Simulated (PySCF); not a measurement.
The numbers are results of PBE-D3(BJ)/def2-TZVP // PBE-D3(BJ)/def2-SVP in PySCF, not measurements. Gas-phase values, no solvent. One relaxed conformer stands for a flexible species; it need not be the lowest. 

Reference species: [Zr(N(CH3)2)3(Br)] (neutral, multiplicity 1).

The HOMO comes out as -5.26 eV and the coordination number is 7. The mean distance from the central atom to its bonded neighbours is 2.495 Å. The charge on the central atom (Mulliken) comes out as 1.00 e.

Changed species: [Zr(Br)4] (4 of 4 N(CH3)2 replaced by Br; the reference has 1 of 4 N(CH3)2 replaced by Br).

Q: Give the shifts of the HOMO, coordination number, mean distance from the central atom to its bonded neighbours and charge on the central atom (Mulliken).

A: the HOMO drops by 2.40 eV, to -7.66 eV; the coordination number falls by 3, to 4; the mean distance from the central atom to its bonded neighbours falls by 0.013 Å, to 2.482 Å; the charge on the central atom (Mulliken) increases by 0.14 e, to 1.14 e.
